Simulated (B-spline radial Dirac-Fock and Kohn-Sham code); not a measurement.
The M5-N67N67 Auger spectrum of Th¹¹⁺

System: thorium as Th¹¹⁺ in the configuration 1s2 2s2 2p6 3s2 3p6 3d10 4s2 4p6 4d10 4f14 5s2 5p6 5d10 6s1.

The computed values come from a B-spline atomic structure program: multi-electron Dirac-Fock with separately optimised hole states, Breit and Lamb-shift corrections added in first order. The two-hole levels come from diagonalising the Coulomb interaction among the jj configurations; intensities are independent-particle Coulomb rates. Kinetic energies are from the vacuum level. No correlation. Open outer shells are spectators and are not coupled to the holes.

| kinetic energy (eV) | J | leading jj holes (weight) | leading LS term (weight) |
| --- | --- | --- | --- |
| 2423.2 | 0 | N6N6 (0.91) | ¹S0 (0.73) |
| 2434.8 | 2 | N6N6 (0.90) | ¹D2 (0.49) |
| 2439.8 | 4 | N6N6 (0.99) | ³H4 (0.64) |
| 2440.2 | 1 | N6N7 (1.00) | ³P1 (1.00) |
| 2441.6 | 6 | N6N7 (0.96) | ¹I6 (0.96) |
| 2443.3 | 2 | N6N7 (0.84) | ³P2 (0.57) |
| 2444.5 | 0 | N7N7 (0.91) | ³P0 (0.73) |
| 2448.0 | 3 | N6N7 (1.00) | ³F3 (1.00) |
| 2448.4 | 4 | N6N7 (0.99) | ³F4 (0.35) |
| 2450.1 | 5 | N6N7 (1.00) | ³H5 (1.00) |
| 2452.5 | 2 | N7N7 (0.93) | ¹D2 (0.51) |
| 2457.4 | 4 | N7N7 (1.00) | ³F4 (0.60) |
| 2458.8 | 6 | N7N7 (0.96) | ³H6 (0.96) |

The intensity is shared as follows: 2441.6 eV 43.6 %, 2458.8 eV 21.0 %, 2450.1 eV 9.2 %, 2457.4 eV 9.2 %, 2448.4 eV 6.6 %, 2452.5 eV 3.7 %, 2448.0 eV 2.7 %, 2443.3 eV 1.2 %, 2434.8 eV 1.0 %, 2439.8 eV 0.6 %, 2444.5 eV 0.4 %, 2440.2 eV 0.3 %, 2423.2 eV 0.3 %.

The strongest line, by its leading LS label ¹I6, lies at 2441.6 eV. The mean weight of the leading component is 0.95 in jj and 0.73 in LS coupling, so jj labels describe these levels better.
